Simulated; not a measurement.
The numbers below are computed, except where a source is named.
All-electron atom: the samarium ion Sm+ in [Xe] 4f7 (not the ground configuration). Code: a radial shooting solver on a logarithmic mesh with Libxc functionals. Model: Dirac Kohn-Sham, BLYP, spin-unpolarised, spherical densities, finite nucleus; open shells fill j = l - 1/2 first; Fermi nuclear charge, rms radius 5.0819 fm.

Unscreened Slater integrals over Kohn-Sham orbitals (eV). Large and small components are both included.

\begin{tabular}{lr}
integral & value \\ \hline
F0(4f7/2,4f7/2) & 22.305 \\
F2(4f7/2,4f7/2) & 9.7427 \\
F4(4f7/2,4f7/2) & 5.9776 \\
F6(4f7/2,4f7/2) & 4.2656 \\
F0(4f7/2,4f5/2) & 22.763 \\
F2(4f7/2,4f5/2) & 9.9893 \\
F4(4f7/2,4f5/2) & 6.1351 \\
G2(4f7/2,4f5/2) & 9.9717 \\
G4(4f7/2,4f5/2) & 6.1249 \\
G6(4f7/2,4f5/2) & 4.3724 \\
F0(4f7/2,5p3/2) & 15.990 \\
F2(4f7/2,5p3/2) & 5.7774 \\
G2(4f7/2,5p3/2) & 3.5913 \\
G4(4f7/2,5p3/2) & 2.6125 \\
F0(4f7/2,5p1/2) & 16.751 \\
G4(4f7/2,5p1/2) & 2.9047 \\
F0(4f5/2,4f5/2) & 23.236 \\
F2(4f5/2,4f5/2) & 10.247 \\
F4(4f5/2,4f5/2) & 6.2997 \\
F0(4f5/2,5p3/2) & 16.215 \\
F2(4f5/2,5p3/2) & 5.8085 \\
G2(4f5/2,5p3/2) & 3.5528 \\
G4(4f5/2,5p3/2) & 2.5968 \\
F0(4f5/2,5p1/2) & 16.997 \\
G2(4f5/2,5p1/2) & 3.9834 \\
F0(5p3/2,5p3/2) & 14.137 \\
F2(5p3/2,5p3/2) & 7.5468 \\
F0(5p3/2,5p1/2) & 14.566 \\
G2(5p3/2,5p1/2) & 7.7084 \\
F0(5p1/2,5p1/2) & 15.046 \\
\end{tabular}

The calculation behind this took 0.17 s of wall time on one thread (processor not recorded).
